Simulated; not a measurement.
Consider the formal exchange of groups at the Sb–Te bond: `[CH3][Sb]([OH])[TeH]` + CH₄ → `[CH3][Sb]([CH3])[OH]` + H₂Te.

Isolated molecules relaxed with PBE0-D4/def2-TZVP; ΔE leaves out vibrations. CCSD(T)/CBS is the MP2 limit (def2-TZVPP, def2-QZVPP) plus CCSD(T) − MP2 in def2-TZVPP, frozen cores. This one scheme is used for every species. DFT in def2-TZVPP. Elements past krypton have def2 core potentials. For Sb, Te outer-core shells are correlated without core-valence functions, which leaves a few kJ/mol of doubt a bond. One conformer a species, not always the lowest.

```
             level  ΔE (kJ/mol)
            PBE-D4        122.9
           ωB97X-V        108.3
              PBE0        118.0
    MP2/def2-TZVPP        114.4
SCS-MP2/def2-TZVPP        109.5
    MP2/def2-QZVPP        121.2
      HF/CBS(def2)        111.6
     MP2/CBS(def2)        126.0
```

(1) What does CCSD(T)/CBS give? (Estimate.)

Largest T1 diagnostic among the species: 0.013.

Results:

(1) The calculation gave: +115.7 kJ/mol. The listed levels differ from it by 7.2, -7.4, 2.3, -1.3, -6.2, 5.5, -4.1, 10.3 kJ/mol.

The D4 term adds +4.5 kJ/mol with B3LYP and +2.5 kJ/mol with PBE0; it sums over pairs of atoms, weighted by their polarisabilities, and B3LYP, whose exchange is more repulsive, gets the larger term.

CCSD(T)/CBS has its own doubt, a few kJ/mol and more with outer-core shells, so smaller differences from it don't rank the levels.

B3LYP here is the variant with VWN-RPA as its local correlation; programs differ in this.

Wall-clock times of runs on species here (3 to 11 atoms): PBE-D4/def2-TZVPP single point (4 runs), 0.3 to 2.2 s each; PBE0-D4/def2-TZVP vibrational analysis (3 runs), 1.5 s to 2.3 min each; PBE0-D4/def2-TZVP relaxation (4 runs), 0.85 to 37 s each; CCSD(T)/def2-TZVPP single point (4 runs), 0.55 s to 5.1 min each. They ran on 2 to 4 threads of Arm Neoverse V2 (where recorded). Some hosts were shared with other jobs. The program was a development build.
